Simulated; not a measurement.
The numbers below are computed, except where a source is named.
Species: the titanium ion Ti12+. Configuration: [He] 2s2 2p5.5 3d0.5 (fractional occupations, a model configuration). Level of theory: scalar-relativistic Kohn-Sham, BLYP, spin-polarised, spherical densities, point nucleus; open shells are filled with parallel spins first (a radial shooting solver on a logarithmic mesh with Libxc functionals).

Local quantities along the radius. ELF = 1/(1 + alpha^2) is the electron localisation function; alpha = (tau - tau_W)/tau_unif compares the Pauli kinetic energy density with that of the uniform gas (summed over spins). tau is taken from the large components.

```
   r/bohr * ELF (the largest magnitude, 1, reaches the edge; | marks zero)
 0.004009 |                                                      *
 0.004485 |                                                      *
 0.005016 |                                                      *
 0.005566 |                                                      *
 0.006225 |                                                      *
 0.006963 |                                                      *
 0.007788 |                                                      *
 0.008711 |                                                      *
 0.009744 |                                                      *
   0.0109 |                                                      *
  0.01219 |                                                      *
  0.01363 |                                                      *
  0.01525 |                                                      *
  0.01706 |                                                      *
  0.01908 |                                                      *
  0.02134 |                                                      *
  0.02387 |                                                      *
   0.0267 |                                                      *
  0.02986 |                                                      *
  0.03314 |                                                      *
  0.03706 |                                                      *
  0.04146 |                                                     *
  0.04637 |                                                     *
  0.05186 |                                                   *
  0.05801 |                                                 *
  0.06489 |                                             *
  0.07258 |                                     *
  0.08118 |                            *
   0.0908 |                    *
   0.1016 |               *
   0.1136 |             *
   0.1271 |              *
   0.1421 |                  *
    0.159 |                        *
   0.1778 |                                *
   0.1973 |                                      *
   0.2207 |                                          *
   0.2468 |                                             *
   0.2761 |                                              *
   0.3088 |                                              *
   0.3454 |                                             *
   0.3863 |                                           *
   0.4321 |                                      *
   0.4833 |                            *
   0.5406 |               *
   0.6046 |      *
   0.6763 |  *
   0.7564 | *
   0.8461 |*
   0.9464 |*
    1.059 |*
    1.175 |*
    1.314 *
    1.469 *
    1.644 *
    1.838 *
    2.056 *
      2.3 *
    2.572 *
```

On this mesh the ELF has minima near r = 0.11 bohr, which separate the shells, and maxima near 0.31 (0.86).

Cost: the run behind this took 0.12 s of wall time on one thread (processor not recorded).
